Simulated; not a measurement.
Lv13+, 103 electrons, occupied as [Rn] 5f14 6d(3/2: 3, 5/2: 0) (not the ground configuration).

All-electron calculation, Dirac Kohn-Sham, relativistic LDA (MacDonald-Vosko exchange, VWN5 correlation), spin-unpolarised, spherical densities, finite nucleus; Fermi nuclear charge, rms radius 6.12 fm (estimated from 0.836 A^(1/3) + 0.57 fm). Program: a radial shooting solver on a logarithmic mesh with Libxc functionals.

Energy parts (eV):
| part | energy |
|---|---|
| total | -1414764.26 |
| kinetic | 2094637.01 |
| electron-nucleus | -3970178.40 |
| Hartree | 475616.78 |
| exchange-correlation | -14839.64 |

Orbitals (lengths in bohr, moments of r in powers of bohr):
| orbital | occ. | eigenvalue (eV) | <r^2> | <1/r> | small-component weight |
|---|---|---|---|---|---|
| 1s1/2 | 2 | -209191.4 | 0.0001254 | 202.7 | 2.24e-01 |
| 2s1/2 | 2 | -43453.40 | 0.001767 | 55.07 | 5.58e-02 |
| 2p1/2 | 2 | -42496.11 | 0.001114 | 56.29 | 5.67e-02 |
| 2p3/2 | 4 | -29461.77 | 0.002258 | 29.88 | 4.16e-02 |
| 3s1/2 | 2 | -11914.33 | 0.01177 | 19.08 | 1.97e-02 |
| 3p1/2 | 2 | -11420.32 | 0.01017 | 19.28 | 1.98e-02 |
| 3p3/2 | 4 | -8241.939 | 0.01613 | 12.25 | 1.53e-02 |
| 3d3/2 | 4 | -7446.873 | 0.01173 | 12.15 | 1.53e-02 |
| 3d5/2 | 6 | -6925.349 | 0.01322 | 11.19 | 1.44e-02 |
| 4s1/2 | 2 | -3620.313 | 0.05284 | 8.074 | 7.76e-03 |
| 4p1/2 | 2 | -3370.904 | 0.05083 | 8.044 | 7.71e-03 |
| 4p3/2 | 4 | -2452.767 | 0.07451 | 5.653 | 5.96e-03 |
| 4d3/2 | 4 | -2060.884 | 0.07010 | 5.493 | 5.74e-03 |
| 4d5/2 | 6 | -1917.603 | 0.07668 | 5.146 | 5.39e-03 |
| 4f5/2 | 6 | -1401.676 | 0.06467 | 4.943 | 5.04e-03 |
| 4f7/2 | 8 | -1358.790 | 0.06752 | 4.814 | 4.90e-03 |
| 5s1/2 | 2 | -1130.147 | 0.2009 | 3.747 | 3.02e-03 |
| 5p1/2 | 2 | -1015.165 | 0.2063 | 3.660 | 2.92e-03 |
| 5p3/2 | 4 | -743.0682 | 0.2974 | 2.731 | 2.20e-03 |
| 5d3/2 | 4 | -574.3954 | 0.3283 | 2.539 | 1.96e-03 |
| 5d5/2 | 6 | -536.4705 | 0.3585 | 2.395 | 1.82e-03 |
| 5f5/2 | 6 | -333.3606 | 0.4505 | 2.070 | 1.42e-03 |
| 5f7/2 | 8 | -324.5991 | 0.4700 | 2.018 | 1.36e-03 |
| 6s1/2 | 2 | -388.1949 | 0.7699 | 1.729 | 9.94e-04 |
| 6p1/2 | 2 | -343.1324 | 0.8442 | 1.637 | 9.11e-04 |
| 6p3/2 | 4 | -274.9115 | 1.208 | 1.279 | 6.67e-04 |
| 6d3/2 | 3 | -215.5503 | 1.528 | 1.120 | 5.33e-04 |
| 6d5/2 | 0 | -207.2419 | 1.648 | 1.071 | 5.00e-04 |

The highest occupied level is 6d3/2 at -215.55 eV. The electron density at the nucleus is 4.927e+07 e/bohr^3.

Time and hardware: the calculation behind this took 0.26 s of wall time on one thread (processor not recorded).
